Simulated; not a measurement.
The gradient vanishes at this geometry of SrH2.

```xyz
3

Sr     0.0000     0.0000     0.0000
H      0.0000     0.0000     2.2479
H      0.0000     0.0000    -2.2479
```
Charge 0, spin multiplicity 1.

### Question
Is this stationary point a minimum or a saddle point for CCSD(T)/def2-TZVP with def2 ECPs, restricted, no frozen orbitals? Give the evidence from the Hessian.

### Answer
Saddle of order 2, 158i, 158i cm⁻¹. Vibrational wavenumbers (cm⁻¹): 158i, 158i, 1073, 1185. The lowest imaginary mode moves mainly H2, H3. Stepping along it and relaxing lowers the energy by 0.029 eV: the bonds are kept, in a shape that is bent, 139° (that point against this one: sorted bond angles differing by up to 41°), and the point group is then C2v (minimum). Frozen orbitals beyond the core potentials: 0.
